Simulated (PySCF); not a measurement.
**Electron correlation in Ra(70+) (radium, charge +70)**

[Ar], closed-shell 1S. Calculation: PySCF 2.14, in an even-tempered Gaussian basis (16 s from 23 bohr⁻², ratio 2.5; 10 p from 30 bohr⁻², ratio 2.5; 4 d from 120 bohr⁻², ratio 2.7; 4 f from 180 bohr⁻², ratio 2.7); the non-relativistic Hamiltonian (point nucleus). Frozen: 1s2; 16 electrons correlated; the 17 highest virtual orbitals of each spin left out.

| level | correlation energy (mhartree) |
| --- | --- |
| CCSD | -631.17 |
| (T) | -0.54 |
| CCSD(T) | -631.71 |

Diagnostics: T1 = 0.00012, D1 = 0.0003, largest double amplitude 0.010.

A non-relativistic calculation at this Z misses sizeable relativistic shifts.

Cost of the coupled-cluster step: roughly 9 core-seconds, for 16 correlated electrons.

Iterations:

```
CC2 = 0
CCSD nocc = 8, nmo = 76
frozen orbitals [0, 77, 78, 79, 80, 81, 82, 83, 84, 85, 86, 87, 88, 89, 90, 91, 92, 93]
max_cycle = 100
direct = 0
conv_tol = 1e-08
conv_tol_normt = 1e-06
diis_space = 8
diis_start_cycle = 0
Init t2, MP2 energy = -17402.661454599  E_corr(MP2) -0.622839819940402
Init E_corr(CCSD) = -0.622839819940397
cycle = 1  E_corr(CCSD) = -0.630162916447342  dE = -0.00732309651  norm(t1,t2) = 0.00237983
cycle = 2  E_corr(CCSD) = -0.631069557935438  dE = -0.000906641488  norm(t1,t2) = 0.000284394
cycle = 3  E_corr(CCSD) = -0.631172550220627  dE = -0.000102992285  norm(t1,t2) = 3.51893e-05
cycle = 4  E_corr(CCSD) = -0.631171601758458  dE = 9.48462169e-07  norm(t1,t2) = 6.43687e-07
cycle = 5  E_corr(CCSD) = -0.631171545436017  dE = 5.63224405e-08  norm(t1,t2) = 1.56522e-08
cycle = 6  E_corr(CCSD) = -0.631171545923035  dE = -4.87018093e-10  norm(t1,t2) = 7.54715e-10
CCSD converged
E(CCSD) = -17402.66978632498  E_corr = -0.6311715459230353
CCSD(T) correction = -0.000537832710078152
```

At this charge a non-relativistic calculation is a model, useful for the Z dependence of the correlation energy.
